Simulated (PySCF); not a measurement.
BrCs, singlet, at a GFN2-xTB geometry (such geometries of metal compounds can be far from the true shape) (core potentials on Cs), with bond 2-1 at 1.8 times its length.

The PySCF input:
```python
from pyscf import gto, scf, mcscf, mp
import numpy

mol = gto.Mole()
mol.atom = '''
    Cs   -0.000000   -0.000000   -1.192498
    Br    0.000000    0.000000    4.327063
'''
mol.basis = 'def2-svp'
mol.ecp = {'Cs': 'def2-svp'}
mol.charge = 0
mol.spin = 0
mol.verbose = 4
mol.build()

mf = scf.RHF(mol)
mf.kernel()
mc = mcscf.CASSCF(mf, 2, 2)
mc.fix_spin_(ss=0.0)
noons, natorbs = mcscf.addons.make_natural_orbitals(mp.MP2(mf).run())
mc.kernel(natorbs)
occ = numpy.linalg.eigvalsh(mc.fcisolver.make_rdm1(mc.ci, mc.ncas, mc.nelecas))[::-1]
ss = mc.fcisolver.spin_square(mc.ci, mc.ncas, mc.nelecas)[0]
print('natural occupations', occ.round(4), ' <S^2>', round(ss, 4))
```

Problem. Predict the total energy from PySCF with CASSCF(2,2)/def2-SVP.

Solution. -2591.989083 Ha

Problem. What SCF-reference dipole moment does CASSCF(2,2)/def2-SVP give?

Solution. 24.41 D

Problem. What is the computed SCF-reference HOMO energy (CASSCF(2,2)/def2-SVP)?

Solution. -5.82 eV

Problem. Give the natural occupations of the active orbitals at the level CASSCF(2,2)/def2-SVP.

Solution. 1.99, 0.01
